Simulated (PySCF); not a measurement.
Spin-rotation constants: SMILES [Cl][Cu]<-[S]1CCCC1, C4H8ClCuS

Cartesian coordinates in Å; atom numbers follow the order of the lines, from 1:
```xyz
15

Cu   -1.3771   -0.7342   -2.1002
S    -1.4440   -0.7281    0.1049
C    -0.9597    1.0276    0.4469
C     0.5082    1.0126    0.8567
C     1.1600   -0.1772    0.1599
C     0.2493   -1.3552    0.4463
H    -1.6121    1.3995    1.2336
H    -1.1265    1.5993   -0.4623
H     0.9861    1.9514    0.5812
H     0.5907    0.8868    1.9372
H     1.2080   -0.0027   -0.9188
H     2.1676   -0.3615    0.5315
H     0.4360   -2.2212   -0.1822
H     0.2808   -1.6447    1.4967
Cl   -1.0671   -0.6525   -4.1314
```

Computed, not measured: GIAO B3LYP/def2-SVP (def2-TZVP on Cu) magnetisability, rotational g tensor and spin-rotation constants, non-relativistic, gas phase (PySCF). Geometry: GFN2-xTB.

Question: Give the nuclear spin-rotation constants along the inertial axes (H = +C I·J) beside the isotropic shieldings.

Answer: Rotational constants 2.8400, 0.7260, 0.6922 GHz. A star marks the isotopologue with that one atom substituted, in its own axes.
```
atom  isotope  Caa (kHz)  Cbb (kHz)  Ccc (kHz)  mean (kHz)  σ (ppm)
 Cu1     63Cu      1.976      2.013      2.120       2.036   1054.3
  H7       1H     -0.173     -0.036     -0.050      -0.086     28.9
  H8       1H     -0.100     -0.066     -0.035      -0.067     28.6
  H9       1H     -0.331     -0.020     -0.033      -0.128     29.6
 H10       1H      0.017     -0.077     -0.073      -0.044     30.4
 H11       1H     -0.023     -0.056     -0.071      -0.050     29.4
 H12       1H     -0.209     -0.033     -0.051      -0.098     29.7
 H13       1H     -0.160     -0.078     -0.013      -0.084     28.8
 H14       1H     -0.006     -0.070     -0.064      -0.047     29.3
Cl15     35Cl      0.018      0.032      0.046       0.032   1079.1
  S2     33S*      0.867      0.174      0.094       0.378    562.5
  C3     13C*      0.531      0.118      0.097       0.249    152.7
  C4     13C*      0.448      0.112      0.095       0.218    161.7
```
For the geometry as given, no vibrational averaging.

The PySCF run behind this (15 atoms in its input) took 54 s of wall time on one thread of Intel Xeon Platinum 8375C, with a peak memory of 1.2 GiB. The host was shared, so the time is rough.
